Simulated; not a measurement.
Ta(NMe)(OiPr)3 (C₁₀H₂₄NO₃Ta) was relaxed with r2SCAN-D4 (def2-SVP) in these states: charge -1 doublet, neutral singlet. The geometries follow in no particular order.

In the def2 sets Ta takes a core potential; there is no spin–orbit coupling.

A:

```
atom   x (Å)   y (Å)   z (Å)
 Ta1   0.126   0.693  -0.184
  N2  -0.343   0.719  -1.957
  C3  -0.435   1.026  -3.332
  H4  -1.476   1.267  -3.654
  H5   0.185   1.900  -3.638
  H6  -0.110   0.182  -3.986
  O7   1.414   1.719   0.998
  C8   2.125   1.457   2.164
  C9   3.502   0.878   1.825
 C10   1.353   0.521   3.103
 H11   2.286   2.419   2.711
 H12   3.363  -0.067   1.275
 H13   4.108   0.693   2.730
 H14   4.050   1.576   1.171
 H15   0.354   0.937   3.311
 H16   1.223  -0.460   2.616
 H17   1.881   0.371   4.063
 O18   1.355  -0.884  -0.051
 C19   1.418  -2.161  -0.598
 C20   1.606  -2.103  -2.116
 C21   0.185  -2.991  -0.227
 H22   2.309  -2.675  -0.163
 H23   0.744  -1.580  -2.563
 H24   1.698  -3.113  -2.554
 H25   2.512  -1.525  -2.360
 H26   0.054  -3.006   0.868
 H27  -0.716  -2.528  -0.666
 H28   0.269  -4.031  -0.588
 O29  -1.493   1.326   0.766
 C30  -2.875   1.255   0.610
 C31  -3.359  -0.196   0.660
 C32  -3.319   1.940  -0.683
 H33  -3.344   1.795   1.466
 H34  -2.934  -0.753  -0.193
 H35  -4.461  -0.260   0.618
 H36  -3.009  -0.681   1.586
 H37  -2.990   2.992  -0.684
 H38  -2.837   1.437  -1.538
 H39  -4.417   1.911  -0.803
```

B:

```xyz
39

Ta   -0.054   -0.218   -0.143
N     0.898    0.662   -1.378
C     1.603    1.318   -2.420
H     2.691    1.108   -2.376
H     1.251    1.004   -3.423
H     1.487    2.419   -2.365
O    -1.386   -1.271   -1.060
C    -2.536   -2.061   -0.828
C    -3.777   -1.188   -0.949
C    -2.442   -2.756    0.526
H    -2.564   -2.832   -1.623
H    -3.773   -0.413   -0.163
H    -4.696   -1.786   -0.843
H    -3.796   -0.686   -1.928
H    -1.526   -3.366    0.588
H    -2.417   -2.010    1.340
H    -3.308   -3.415    0.699
O    -0.864    1.060    1.035
C    -0.977    2.464    1.217
C    -1.658    3.091    0.008
C     0.398    3.058    1.488
H    -1.617    2.612    2.108
H    -1.036    2.944   -0.891
H    -1.811    4.171    0.156
H    -2.638    2.622   -0.169
H     0.860    2.575    2.362
H     1.052    2.894    0.615
H     0.332    4.140    1.682
O     1.136   -1.314    0.888
C     2.508   -1.670    0.969
C     3.342   -0.432    1.271
C     2.940   -2.368   -0.313
H     2.596   -2.380    1.814
H     3.240    0.294    0.446
H     4.407   -0.689    1.386
H     2.996    0.048    2.199
H     2.300   -3.242   -0.511
H     2.855   -1.675   -1.166
H     3.984   -2.712   -0.244
```

Problem. Judge from the bond lengths which geometry belongs to which state (an estimate).

Solution. A is the charge -1 doublet (Ta1–O7 2.027 Å, Ta1–O18 2.003 Å, Ta1–O29 1.980 Å); B is the neutral singlet (Ta1–O7 1.930 Å, Ta1–O18 1.917 Å, Ta1–O29 1.918 Å).

At r2SCAN-D4/def2-SVP the highest occupied level of the relaxed charge -1 doublet lies above zero (up to 1.15 eV). By energy differences, losing it releases 0.37 eV (each at its own geometry, to the charge 0 singlet, at PBE0-D4/def2-TZVP).

Cost: of two timed runs behind this (r2SCAN-D4/def2-SVP relaxation; inputs of 39 atoms), the shorter took 60 s of wall time and the longer 98 s, on one NVIDIA H100 GPU, with 2 threads of AMD EPYC 7R13. Launch command: `dft run in.yaml --threads 2 --pin off --events-out ev --progress --plain --max-ram 20480MiB --backend cuda --devices 0, --max-vram 18GiB`. The hosts and some GPUs were shared with other jobs. The program was a development build.
